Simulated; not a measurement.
Q: These are the eigenvalues of the occupied orbitals of an atom or ion with whole-number occupations (hartree). Method: scalar-relativistic Kohn-Sham, PW91, spin-polarised, spherical densities, point nucleus; computed with a radial shooting solver on a logarithmic mesh with Libxc functionals.

1s up: -5392.699
1s down: -5392.695
2s up: -1047.450
2s down: -1047.448
2p up: -835.5685
2p down: -835.5658
3s up: -273.0747
3s down: -273.0611
3p up: -215.5773
3p down: -215.5628
3d up: -173.3195
3d down: -173.3075
4s up: -74.20926
4s down: -74.19848
4p up: -55.53730
4p down: -55.52743
4d up: -39.43543
4d down: -39.42441
4f up: -23.25677
4f down: -23.24182
5s up: -18.22608
5s down: -18.18629
5p up: -12.23071
5p down: -12.18122
5d up: -6.68983
5d down: -6.63002
6s up: -3.69036
6p up: -2.24285
6p down: -2.18618
5f up: -1.63489
5f down: -1.56674
7p up: -0.74663

Which element is it, and in what charge state? The configuration may be excited. Open shells, if any, are filled with parallel spins first.

A: Z = 101, mendelevium, charge +3: Md3+ in [Xe] 4f14 5d10 5f12 6s1 6p6 7p1. The list shows which subshells hold electrons but not how many an open one holds; the 1s level, -5392.7 hartree, gives Z - s = 103.9 by -(Z - s)^2/2, which with screening and relativity narrows Z to a few neighbours, and the depths of the outer levels then fix element, charge and occupations together.

Cost: the run behind this took 0.31 s (wall time) on one thread (processor not recorded).
